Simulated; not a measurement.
System: GeO, charge 0, singlet. GeO (oxogermanium, SMILES [O]=[Ge]).
B3LYP-D3(BJ)/def2-TZVP minimum from the program:
```xyz
2

Ge     0.0000     0.0000    -0.3265
O      0.0000     0.0000     1.3060
```

Quantity: atomisation energy (electronic, to ground-state atoms), in kcal/mol. Radicals and triplets start from unrestricted determinants; spin-orbit coupling is neglected. Correlated methods leave the cores frozen (noble-gas shells, and filled d and f shells in the p block). No relativity. CBS(X,Y): correlation extrapolated as X^-3, Hartree-Fock from the larger set (Q,5: extrapolated as (X+1)exp(-9√X)). A bracket is a step between two methods taken in the basis named. Double hybrids freeze cores in their MP2 part. The T1 diagnostic of GeO ([O]=[Ge], singlet) reaches 0.038 in the sets run.

CCSD(T)/CBS(cc-pVQZ,cc-pV5Z) + [CCSDT(Q) - CCSD(T)]/cc-pV5Z + [CCSDTQ - CCSDT(Q)]/cc-pVDZ gives 161.0 kcal/mol.

What does PBE/def2-TZVPD give here, and how do the other levels compare?

PBE gives 169.5 kcal/mol, 8.5 kcal/mol above it. Differences of the others: r2SCAN/def2-TZVPD -1.4; PBE0/def2-TZVPD -8.3; wB97M-V/def2-TZVPD -3.8; B2PLYP/def2-TZVPD 0.7; CCSD(T)/CBS(cc-pVQZ,cc-pV5Z) -0.3 kcal/mol.
